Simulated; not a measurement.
Reactions of BH7Si2 (`B[SiH2][SiH3]`).

Computed with an electronic-structure code on PBE0-D4/def2-TZVP structures; ΔE is electronic, products minus reactants. CCSD(T)/CBS adds triple-zeta CCSD(T) − MP2 to the extrapolated MP2 energy (def2 sets, frozen cores). This one scheme is used for every species. Functionals use def2-TZVPP. B3LYP here is the variant with VWN-RPA as its local correlation; programs differ in this. For Ge outer-core shells are correlated without core-valence functions, which leaves a few kJ/mol of doubt a bond. Scalar relativity is left out up to krypton. One conformer a species, not always the lowest.

| reaction | ωB97X-V (eV) | PBE0-D4 (eV) | CCSD/CBS(def2) (eV) | B3LYP-D4 (eV) |
| --- | --- | --- | --- | --- |
| `B[SiH2][SiH3]` + `O=CO` → `O=CO[SiH2][SiH3]` + BH₃ | -0.87 | -0.68 | -0.90 | -0.87 |
| `B[SiH2][SiH3]` + `OBF` → `B[SiH2]OBF` + SiH₄ | -0.76 | -0.56 | -0.80 | -0.76 |
| `B[SiH2][SiH3]` + `B[SiH2]O` → `BO[SiH2]B` + disilane | -1.63 | -1.54 | -1.63 | -1.67 |
| `B[SiH2][SiH3]` + `[CH3][AlH][OH]` → `[CH3][AlH][O][SiH2][SiH3]` + BH₃ | -1.14 | -0.98 | -1.17 | -1.16 |
| `B[SiH2][SiH3]` + dimethyl ether → `B[SiH2]COC` + SiH₄ | 0.28 | 0.40 | 0.27 | 0.30 |
| `B[SiH2][SiH3]` + `[SH][GeH3]` → `[SiH3][SiH2][S][GeH3]` + BH₃ | -0.71 | -0.67 | -0.75 | -0.73 |
| `B[SiH2][SiH3]` + `N[SiH3]` → `B[SiH2]N[SiH3]` + SiH₄ | -0.44 | -0.29 | -0.47 | -0.44 |
| `B[SiH2][SiH3]` + `O[SiH2]S` → `BO[SiH2]S` + disilane | -1.55 | -1.45 | -1.55 | -1.58 |
| `B[SiH2][SiH3]` + `SBS` → `BSBS` + disilane | -0.95 | -0.92 | -0.96 | -0.95 |
| `B[SiH2][SiH3]` + `O[SiH2]S` → `[SiH3][SiH2]O[SiH2]S` + BH₃ | -1.08 | -0.92 | -1.11 | -1.12 |

Give the CCSD(T)/CBS values in the same order. (Best estimate.)

Computed: -0.88, -0.76, -1.62, -1.14, 0.29, -0.76, -0.45, -1.54, -0.97, -1.09 eV.

Largest T1 diagnostic: 0.016, for `O=CO`.

Wall times of runs on species here (4 to 14 atoms): PBE0-D4/def2-TZVPP single point (23 runs), 0.45 to 6 s each; wB97X-V/def2-TZVPP single point (23 runs), 1.3 to 15 s each; PBE0-D4/def2-TZVP relaxation (23 runs), 2 s to 2.1 min each; PBE0-D4/def2-TZVP vibrational analysis (19 runs), 3.5 s to 2.7 min each. They ran on 2 to 4 threads of various AMD EPYC, Arm Neoverse and Intel Xeon processors (where recorded). Some hosts were shared with other jobs. The program was a development build.
